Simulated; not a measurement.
The numbers below are computed, except where a source is named.
All-electron atom: Db III in [Hg] 5f14 6p5.75 6d2.25 7s1 (fractional occupations, a model configuration). Level of theory: scalar-relativistic Kohn-Sham, r2SCAN, spin-polarised, spherical densities, finite nucleus; open shells are filled with parallel spins first (spin-orbit coupling, left out, can overturn this in heavy ions); meta-GGA in the generalised Kohn-Sham scheme; Fermi nuclear charge, rms radius 5.96 fm (estimated from 0.836 A^(1/3) + 0.57 fm) (a radial shooting solver on a logarithmic mesh with Libxc functionals).

X-ray form factor f0, the Fourier transform of the density (f0(0) = 103):

| sin(theta)/lambda (1/angstrom) | f0 (electrons) |
|---|---|
| 0.05 | 101.921 |
| 0.1 | 98.973 |
| 0.15 | 94.813 |
| 0.2 | 90.086 |
| 0.25 | 85.225 |
| 0.3 | 80.462 |
| 0.4 | 71.658 |
| 0.5 | 64.104 |
| 0.6 | 57.807 |
| 0.8 | 48.203 |
| 1 | 41.317 |
| 1.25 | 34.981 |
| 1.5 | 30.004 |
| 2 | 22.152 |

Run time: the calculation behind this took 0.33 s of wall time on one thread (processor not recorded).
